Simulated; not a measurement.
Cm II, 95 electrons, occupied as [Rn] 5f6 7s2 7p1 (not the ground configuration). Calculated with a radial shooting solver on a logarithmic mesh with Libxc functionals: scalar-relativistic Kohn-Sham, r2SCAN, spin-polarised, spherical densities, finite nucleus; open shells are filled with parallel spins first (spin-orbit coupling, left out, can overturn this in heavy ions); meta-GGA in the generalised Kohn-Sham scheme; Fermi nuclear charge, rms radius 5.8153 fm.

Radial electron density D(r) = 4 pi r^2 rho(r):

```
   r/bohr * D(r) (the largest magnitude, 191, reaches the edge; | marks zero)
 0.001903 |                *
 0.002233 |                   *
 0.002621 |                      *
 0.003076 |                         *
 0.003609 |                             *
 0.004235 |                                *
  0.00501 |                                   *
  0.00588 |                                      *
   0.0069 |                                       *
 0.008097 |                                       *
 0.009502 |                                       *
  0.01115 |                                     *
  0.01309 |                                    *
  0.01536 |                                  *
  0.01802 |                                   *
  0.02132 |                                      *
  0.02502 |                                          *
  0.02936 |                                                *
  0.03445 |                                                    *
  0.04043 |                                                      *
  0.04744 |                                                    *
  0.05567 |                                               *
  0.06533 |                                           *
  0.07667 |                                           *
  0.09069 |                                                *
   0.1064 |                                                    *
   0.1249 |                                                   *
   0.1466 |                                           *
    0.172 |                                   *
   0.2018 |                                *
   0.2369 |                                    *
    0.278 |                                      *
   0.3262 |                                  *
   0.3859 |                       *
   0.4528 |                *
   0.5314 |             *
   0.6236 |            *
   0.7318 |          *
   0.8588 |        *
    1.008 |     *
    1.183 |    *
    1.388 |   *
    1.642 | *
    1.927 | *
    2.261 |*
    2.653 |*
    3.113 *
    3.654 *
    4.288 *
    5.032 *
    5.905 *
    6.985 *
    8.197 *
    9.619 *
    11.29 *
```

D(r) has 4 maxima, at r = 0.00784, 0.0398, 0.112, 0.274 bohr, and minima at 0.0161, 0.0702, 0.195 bohr, inside which lie 1.82, 10.78, 30.14 electrons.

The calculation behind this took 0.27 s (wall time) on one thread (processor not recorded).
